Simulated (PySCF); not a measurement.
PySCF input file for BBrClH₂N, SMILES NB(Cl)Br, PBE0/def2-TZVPD. Geometry: PBE0-D3(BJ)/def2-SVP. Other conformers were not sampled.

```python
import numpy as np
from pyscf import gto, scf, dft, lo
from pyscf.data import radii
from pyscf.prop.polarizability import rks as pol

mol = gto.M(
    atom='''
    B     0.42505902    0.58974824    0.00000000
    Cl   -0.74868176    1.90598573    0.00000000
    Br   -0.18621681   -1.23735313    0.00000000
    N     1.78436519    0.86018676    0.00000000
    H     2.48399152    0.13002875    0.00000000
    H     2.14533522    1.80552483    0.00000000
    ''',
    basis='def2-TZVPD',
    charge=0,
    spin=0,
    symmetry=True,
    max_memory=1600,
    verbose=4,
)
mf = dft.RKS(mol, xc='pbe0').density_fit(auxbasis='def2-universal-jkfit')
mf.grids.level = 3
mf.conv_tol = 1e-10
mf.max_cycle = 100
mf.kernel()
mf.analyze()

dm = mf.make_rdm1()
dma, dmb = (dm[0], dm[1]) if dm.ndim == 3 else (dm / 2, dm / 2)
S, Zs, sl = mol.intor('int1e_ovlp'), mol.atom_charges(), mol.aoslice_by_atom()[:, 2:]
def atom_sum(d, blocks=sl):
    return np.array([d[p0:p1].sum() for p0, p1 in blocks])
pop = {'Mulliken': (atom_sum(np.diag(dma @ S)), atom_sum(np.diag(dmb @ S)))}
for name, c in (('lowdin', lo.orth_ao(mol, 'lowdin', pre_orth_ao=None)), ('meta_lowdin', lo.orth_ao(mol, 'meta_lowdin'))):
    c = S @ c
    pop[name] = (atom_sum(np.diag(c.T @ dma @ c)), atom_sum(np.diag(c.T @ dmb @ c)))
orbo = mf.mo_coeff[:, mf.mo_occ > 0]
c = S @ lo.vec_lowdin(lo.iao.iao(mol, orbo), S)
ref = lo.iao.reference_mol(mol).aoslice_by_atom()[:, 2:]
pop['IAO'] = (atom_sum(np.diag(c.T @ dma @ c), ref), atom_sum(np.diag(c.T @ dmb @ c), ref))
for name, (a, b) in pop.items():
    print(name, 'charges', (Zs - a - b).round(4), 'spin', (a - b).round(4))
PS, RS = (dma + dmb) @ S, (dma - dmb) @ S
mayer = np.array([[(PS[a:b, c:d] * PS[c:d, a:b].T + RS[a:b, c:d] * RS[c:d, a:b].T).sum() for c, d in sl] for a, b in sl])
c = S @ lo.orth_ao(mol, 'lowdin', pre_orth_ao=None)
wa, wb = c.T @ dma @ c, c.T @ dmb @ c
wiberg = np.array([[2 * (wa[a:b, e:f]**2 + wb[a:b, e:f]**2).sum() for e, f in sl] for a, b in sl])
for i in range(mol.natm):
    for j in range(i):
        if max(mayer[i, j], wiberg[i, j]) > 0.1:
            print(f'bond order {mol.atom_symbol(j)}{j + 1}-{mol.atom_symbol(i)}{i + 1}: Mayer {mayer[i, j]:.3f}, Wiberg (Lowdin) {wiberg[i, j]:.3f}')
# multipoles about the centre of nuclear charge
Zn = np.array([gto.charge(mol.atom_pure_symbol(i)) for i in range(mol.natm)])
O = Zn @ mol.atom_coords() / Zn.sum()
R = mol.atom_coords() - O
with mol.with_common_orig(O):
    r, rr = mol.intor('int1e_r'), mol.intor('int1e_rr').reshape(3, 3, mol.nao, mol.nao)
dip = (Zs @ R - np.einsum('xij,ij->x', r, dma + dmb)) * 2.541746473
q2 = np.einsum('a,ax,ay->xy', Zs, R, R) - np.einsum('xyij,ij->xy', rr, dma + dmb)
quad = (1.5 * q2 - 0.5 * np.trace(q2) * np.eye(3)) * 1.3450342
print('dipole / D', dip.round(4), 'traceless quadrupole (Buckingham) / D A', quad.round(4))
# charges fitted to the electrostatic potential on shells of 1.4 to 2.0 van der Waals radii
rv = radii.VDW[Zn]
leb = dft.LebedevGrid.MakeAngularGrid(50)[:, :3]
pts = np.vstack([p for s in (1.4, 1.6, 1.8, 2.0) for i in range(mol.natm) for p in [mol.atom_coord(i) + s * rv[i] * leb]
                 for p in [p[(np.linalg.norm(p[:, None] - mol.atom_coords(), axis=2) >= s * rv - 1e-6).all(1)]]])
A = 1 / np.linalg.norm(pts[:, None] - mol.atom_coords(), axis=2)
V = A @ Zs - np.hstack([np.einsum('gij,ij->g', mol.intor('int1e_grids', grids=p), dma + dmb) for p in np.array_split(pts, 40)])
n = mol.natm
esp = np.linalg.solve(np.block([[A.T @ A, np.ones((n, 1))], [np.ones((1, n)), np.zeros((1, 1))]]), np.r_[A.T @ V, mol.charge])[:n]
print('ESP charges', esp.round(4))
p = pol.Polarizability(mf)
p.max_cycle_cphf = 60
try:
    alpha = p.polarizability()
except RuntimeError as err:
    print('polarisability failed:', err)
```

Output:

```
PySCF version 2.14.0

[INPUT] verbose = 4
[INPUT] num. atoms = 6
[INPUT] num. electrons = 66
[INPUT] charge = 0
[INPUT] spin (= nelec alpha-beta = 2S) = 0
[INPUT] symmetry True subgroup None
[INPUT] Mole.unit = angstrom
[INPUT] Symbol           X                Y                Z      unit          X                Y                Z       unit  Magmom
[INPUT]  1 B      0.425059020000   0.589748240000   0.000000000000 AA    0.803245134576   1.114462656044   0.000000000000 Bohr   0.0
[INPUT]  2 Cl    -0.748681760000   1.905985730000   0.000000000000 AA   -1.414803480857   3.601791027029   0.000000000000 Bohr   0.0
[INPUT]  3 Br    -0.186216810000  -1.237353130000   0.000000000000 AA   -0.351898770690  -2.338258535073   0.000000000000 Bohr   0.0
[INPUT]  4 N      1.784365190000   0.860186760000   0.000000000000 AA    3.371961515307   1.625517392377   0.000000000000 Bohr   0.0
[INPUT]  5 H      2.483991520000   0.130028750000   0.000000000000 AA    4.694063668542   0.245718725820   0.000000000000 Bohr   0.0
[INPUT]  6 H      2.145335220000   1.805524830000   0.000000000000 AA    4.054096011184   3.411947439802   0.000000000000 Bohr   0.0

nuclear repulsion = 280.257562679539
point group symmetry = Cs
symmetry origin: [-2.86322150e-09 -1.14528865e-09  0.00000000e+00]
symmetry axis x: [ 1.00000000e+00 -1.55454058e-09  0.00000000e+00]
symmetry axis y: [1.55454058e-09 1.00000000e+00 0.00000000e+00]
symmetry axis z: [0. 0. 1.]
num. orbitals of irrep A' = 133
num. orbitals of irrep A" = 62
number of shells = 71
number of NR pGTOs = 310
number of NR cGTOs = 195
basis = def2-TZVPD
ecp = {}


[settings echo left out]
init E= -3114.12399469525
HOMO (A") = -0.326139791116017  LUMO (A") = -0.0455596162819472  gap/eV = 7.63498
cycle= 1 E= -3114.76426539271  delta_E= -0.64  |g|= 0.421  |ddm|= 2.07
HOMO (A") = -0.275475204709471  LUMO (A') = -0.00634850512760465  gap/eV = 7.32331
cycle= 2 E= -3114.7578903135  delta_E= 0.00638  |g|= 0.441  |ddm|= 0.554
HOMO (A') = -0.298783113043513  LUMO (A') = -0.0104822198798544  gap/eV = 7.84507
cycle= 3 E= -3114.79263238102  delta_E= -0.0347  |g|= 0.0911  |ddm|= 0.271
HOMO (A") = -0.307279361152712  LUMO (A') = -0.00826442215882936  gap/eV = 8.13661
cycle= 4 E= -3114.7944126063  delta_E= -0.00178  |g|= 0.0168  |ddm|= 0.0629
HOMO (A') = -0.307159291898138  LUMO (A') = -0.00837460732186377  gap/eV = 8.13035
cycle= 5 E= -3114.79446155383  delta_E= -4.89e-05  |g|= 0.00456  |ddm|= 0.0164
HOMO (A') = -0.306805994462053  LUMO (A') = -0.00826329970406889  gap/eV = 8.12376
cycle= 6 E= -3114.79446586893  delta_E= -4.32e-06  |g|= 0.0016  |ddm|= 0.00499
HOMO (A') = -0.3068891833991  LUMO (A') = -0.00830487440341806  gap/eV = 8.12489
cycle= 7 E= -3114.79446651049  delta_E= -6.42e-07  |g|= 0.000409  |ddm|= 0.00123
HOMO (A') = -0.306912604606481  LUMO (A') = -0.00830076181994369  gap/eV = 8.12564
cycle= 8 E= -3114.79446655631  delta_E= -4.58e-08  |g|= 0.000107  |ddm|= 0.000427
HOMO (A') = -0.306896403945913  LUMO (A') = -0.00830228236631087  gap/eV = 8.12516
cycle= 9 E= -3114.79446655901  delta_E= -2.7e-09  |g|= 2.23e-05  |ddm|= 0.000102
HOMO (A') = -0.306898893541437  LUMO (A') = -0.00830202381829479  gap/eV = 8.12523
cycle= 10 E= -3114.7944665591  delta_E= -9.73e-11  |g|= 3.14e-06  |ddm|= 2.18e-05
HOMO (A') = -0.306898679264997  LUMO (A') = -0.00830199139486994  gap/eV = 8.12523
Extra cycle  E= -3114.7944665591  delta_E= 4.55e-12  |g|= 2.64e-06  |ddm|= 4.91e-06
converged SCF energy = -3114.7944665591
**** SCF Summaries ****
Total Energy =                       -3114.794466559100329
Nuclear Repulsion Energy =             280.257562679539433
One-electron Energy =                -4885.598296448994006
Two-electron Energy =                 1490.546267210354017
Two-electron Coulomb Energy =         1621.381459895394300
DFT Exchange-Correlation Energy =     -130.835192685040340
HOMO-LUMO gap [eV] =                     8.125229737927468
Wave-function symmetry = A'
occupancy for each irrep:     A'   A"
                              25    8
**** MO energy ****
MO #1 (A' #1), energy= -483.258783020922 occ= 2
MO #2 (A' #2), energy= -101.705773459786 occ= 2
MO #3 (A' #3), energy= -62.658504426287 occ= 2
MO #4 (A' #4), energy= -56.4312853991932 occ= 2
MO #5 (A" #1), energy= -56.4293599207782 occ= 2
MO #6 (A' #5), energy= -56.4289753170728 occ= 2
MO #7 (A' #6), energy= -14.4094924398718 occ= 2
MO #8 (A' #7), energy= -9.53314515260073 occ= 2
MO #9 (A' #8), energy= -8.7772132526957 occ= 2
MO #10 (A' #9), energy= -7.26513672423056 occ= 2
MO #11 (A" #2), energy= -7.26039359118677 occ= 2
MO #12 (A' #10), energy= -7.25936278423895 occ= 2
MO #13 (A' #11), energy= -6.87533067404319 occ= 2
MO #14 (A' #12), energy= -6.58544037034236 occ= 2
MO #15 (A" #3), energy= -6.57907681337412 occ= 2
MO #16 (A' #13), energy= -6.57789666031949 occ= 2
MO #17 (A' #14), energy= -2.67180280993144 occ= 2
MO #18 (A" #4), energy= -2.66995270338843 occ= 2
MO #19 (A' #15), energy= -2.66903205112538 occ= 2
[...]
pop of  0 B 2py           0.71352
pop of  0 B 2pz           0.58802
pop of  0 B 3px           0.00859
pop of  0 B 3py           0.00844
pop of  0 B 3pz           0.00138
pop of  0 B 4px           0.00212
pop of  0 B 4py           0.00028
pop of  0 B 4pz           0.00045
pop of  0 B 3dxy          0.00260
pop of  0 B 3dyz          0.00345
pop of  0 B 3dz^2         0.00248
pop of  0 B 3dxz          0.00597
pop of  0 B 3dx2-y2       0.00345
pop of  0 B 4dxy          0.00091
pop of  0 B 4dyz          0.00003
pop of  0 B 4dz^2         0.00002
pop of  0 B 4dxz          0.00009
pop of  0 B 4dx2-y2       0.00044
pop of  0 B 5dxy          0.00047
pop of  0 B 5dyz          0.00009
pop of  0 B 5dz^2         0.00019
pop of  0 B 5dxz          0.00110
pop of  0 B 5dx2-y2       0.00065
pop of  0 B 4f-3          0.00071
pop of  0 B 4f-2          0.00008
pop of  0 B 4f-1          0.00090
pop of  0 B 4f+0          0.00089
pop of  0 B 4f+1          0.00092
pop of  0 B 4f+2          0.00008
pop of  0 B 4f+3          0.00106
pop of  1 Cl 1s           1.99999
pop of  1 Cl 2s           1.99975
pop of  1 Cl 3s           1.81150
pop of  1 Cl 4s           0.00369
pop of  1 Cl 5s           0.00042
pop of  1 Cl 6s           0.00017
pop of  1 Cl 2px          1.99993
pop of  1 Cl 2py          1.99993
pop of  1 Cl 2pz          1.99994
pop of  1 Cl 3px          1.72896
pop of  1 Cl 3py          1.65604
pop of  1 Cl 3pz          1.86624
pop of  1 Cl 4px          0.00301
pop of  1 Cl 4py          0.00393
pop of  1 Cl 4pz          0.00130
pop of  1 Cl 5px          0.00028
pop of  1 Cl 5py          0.00028
pop of  1 Cl 5pz          0.00023
pop of  1 Cl 6px          0.00019
pop of  1 Cl 6py          0.00014
pop of  1 Cl 6pz          0.00014
pop of  1 Cl 7px          0.00010
pop of  1 Cl 7py          0.00009
pop of  1 Cl 7pz          0.00003
pop of  1 Cl 3dxy         0.00867
pop of  1 Cl 3dyz         0.00145
pop of  1 Cl 3dz^2        0.00290
pop of  1 Cl 3dxz         0.00154
pop of  1 Cl 3dx2-y2      0.00179
pop of  1 Cl 4dxy         0.00024
pop of  1 Cl 4dyz         0.00019
pop of  1 Cl 4dz^2        0.00017
pop of  1 Cl 4dxz         0.00010
pop of  1 Cl 4dx2-y2      0.00079
pop of  1 Cl 5dxy         0.00016
pop of  1 Cl 5dyz         0.00010
pop of  1 Cl 5dz^2        0.00016
pop of  1 Cl 5dxz         0.00018
pop of  1 Cl 5dx2-y2      0.00027
pop of  1 Cl 4f-3         0.00028
pop of  1 Cl 4f-2         0.00017
pop of  1 Cl 4f-1         0.00014
pop of  1 Cl 4f+0         0.00009
pop of  1 Cl 4f+1         0.00012
pop of  1 Cl 4f+2         0.00003
pop of  1 Cl 4f+3         0.00038
pop of  2 Br 1s           1.99997
pop of  2 Br 2s           1.99930
pop of  2 Br 3s           1.99830
pop of  2 Br 4s           1.88002
pop of  2 Br 5s           0.00387
pop of  2 Br 6s           0.00152
pop of  2 Br 7s           0.00072
pop of  2 Br 2px          1.99998
pop of  2 Br 2py          1.99998
pop of  2 Br 2pz          1.99998
pop of  2 Br 3px          1.99980
pop of  2 Br 3py          1.99972
pop of  2 Br 3pz          1.99980
pop of  2 Br 4px          1.89305
pop of  2 Br 4py          1.42523
pop of  2 Br 4pz          1.87828
pop of  2 Br 5px          0.00277
pop of  2 Br 5py          0.00387
pop of  2 Br 5pz          0.00113
pop of  2 Br 6px          0.00028
pop of  2 Br 6py          0.00043
pop of  2 Br 6pz          0.00026
pop of  2 Br 7px          0.00014
pop of  2 Br 7py          0.00029
pop of  2 Br 7pz          0.00010
pop of  2 Br 3dxy         1.99993
pop of  2 Br 3dyz         1.99994
pop of  2 Br 3dz^2        1.99994
pop of  2 Br 3dxz         1.99995
pop of  2 Br 3dx2-y2      1.99993
pop of  2 Br 4dxy         0.00298
pop of  2 Br 4dyz         0.00155
pop of  2 Br 4dz^2        0.00191
pop of  2 Br 4dxz         0.00054
pop of  2 Br 4dx2-y2      0.00393
pop of  2 Br 5dxy         0.00064
pop of  2 Br 5dyz         0.00014
pop of  2 Br 5dz^2        0.00009
pop of  2 Br 5dxz         0.00012
pop of  2 Br 5dx2-y2      0.00034
pop of  2 Br 6dxy         0.00027
pop of  2 Br 6dyz         0.00013
pop of  2 Br 6dz^2        0.00010
pop of  2 Br 6dxz         0.00012
pop of  2 Br 6dx2-y2      0.00023
pop of  2 Br 7dxy         0.00007
pop of  2 Br 7dyz         0.00007
pop of  2 Br 7dz^2        0.00005
pop of  2 Br 7dxz         0.00004
pop of  2 Br 7dx2-y2      0.00012
pop of  2 Br 4f-3         0.00035
pop of  2 Br 4f-2         0.00009
pop of  2 Br 4f-1         0.00027
pop of  2 Br 4f+0         0.00011
pop of  2 Br 4f+1         0.00004
pop of  2 Br 4f+2         0.00016
pop of  2 Br 4f+3         0.00047
pop of  3 N 1s            1.99993
pop of  3 N 2s            1.23849
pop of  3 N 3s            0.00194
pop of  3 N 4s            0.00130
pop of  3 N 5s            0.00053
pop of  3 N 6s            0.00040
pop of  3 N 2px           1.30552
pop of  3 N 2py           1.24892
pop of  3 N 2pz           1.62750
pop of  3 N 3px           0.00132
pop of  3 N 3py           0.00257
pop of  3 N 3pz           0.00732
pop of  3 N 4px           0.00043
pop of  3 N 4py           0.00100
pop of  3 N 4pz           0.00004
pop of  3 N 3dxy          0.00105
pop of  3 N 3dyz          0.00013
pop of  3 N 3dz^2         0.00287
pop of  3 N 3dxz          0.00001
pop of  3 N 3dx2-y2       0.00106
pop of  3 N 4dxy          0.00098
pop of  3 N 4dyz          0.00014
pop of  3 N 4dz^2         0.00041
pop of  3 N 4dxz          0.00048
pop of  3 N 4dx2-y2       0.00026
pop of  3 N 5dxy          0.00072
pop of  3 N 5dyz          0.00014
pop of  3 N 5dz^2         0.00036
pop of  3 N 5dxz          0.00107
pop of  3 N 5dx2-y2       0.00023
pop of  3 N 4f-3          0.00039
pop of  3 N 4f-2          0.00001
pop of  3 N 4f-1          0.00046
pop of  3 N 4f+0          0.00042
pop of  3 N 4f+1          0.00044
pop of  3 N 4f+2          0.00001
pop of  3 N 4f+3          0.00080
pop of  4 H 1s            0.72332
pop of  4 H 2s            0.00484
pop of  4 H 3s            0.00402
pop of  4 H 2px           0.00065
pop of  4 H 2py           0.00074
pop of  4 H 2pz           0.00270
pop of  4 H 3px           0.00045
pop of  4 H 3py           0.00087
pop of  4 H 3pz           0.00073
pop of  5 H 1s            0.72518
pop of  5 H 2s            0.00496
pop of  5 H 3s            0.00400
pop of  5 H 2px           0.00042
pop of  5 H 2py           0.00097
pop of  5 H 2pz           0.00272
pop of  5 H 3px           0.00081
pop of  5 H 3py           0.00056
pop of  5 H 3pz           0.00073
 [note: PySCF takes these on meta-Lowdin orbitals]
 ** Mulliken atomic charges  **
charge of    0B =      0.12793
charge of    1Cl =     -0.09620
charge of    2Br =     -0.10341
charge of    3N =     -0.44964
charge of    4H =      0.26168
charge of    5H =      0.25964
Dipole moment(X, Y, Z, Debye):  2.69818,  0.67055,  0.00000
Mulliken charges [ 0.5438 -0.2887 -0.2911 -0.3045  0.1681  0.1725] spin [0. 0. 0. 0. 0. 0.]
lowdin charges [-1.4896  0.6034  0.6588  0.0629  0.0804  0.084 ] spin [0. 0. 0. 0. 0. 0.]
meta_lowdin charges [ 0.1279 -0.0962 -0.1034 -0.4496  0.2617  0.2596] spin [0. 0. 0. 0. 0. 0.]
IAO charges [ 0.1382 -0.0949 -0.0651 -0.5746  0.2991  0.2973] spin [0. 0. 0. 0. 0. 0.]
bond order B1-Cl2: Mayer 0.928, Wiberg (Lowdin) 2.227
bond order B1-Br3: Mayer 0.738, Wiberg (Lowdin) 2.160
bond order Cl2-Br3: Mayer 0.038, Wiberg (Lowdin) 0.360
bond order B1-N4: Mayer 1.540, Wiberg (Lowdin) 1.868
bond order Cl2-N4: Mayer 0.099, Wiberg (Lowdin) 0.343
bond order Br3-N4: Mayer 0.150, Wiberg (Lowdin) 0.332
bond order B1-H5: Mayer 0.009, Wiberg (Lowdin) 0.216
bond order N4-H5: Mayer 1.001, Wiberg (Lowdin) 0.974
bond order B1-H6: Mayer 0.011, Wiberg (Lowdin) 0.214
bond order N4-H6: Mayer 0.988, Wiberg (Lowdin) 0.974
bond order H5-H6: Mayer -0.012, Wiberg (Lowdin) 0.106
dipole / D [2.6982 0.6706 0.    ] traceless quadrupole (Buckingham) / D A [[ 6.4086  4.3     0.    ]
 [ 4.3    -1.8441  0.    ]
 [ 0.      0.     -4.5645]]
ESP charges [ 0.2097 -0.105  -0.1078 -0.722   0.3585  0.3666]
Isotropic polarizability 58.8757775262
Polarizability anisotropy 22.5515999766
```

The calculation finished and met its thresholds.

Cost: about 60 core-seconds (a rough figure).
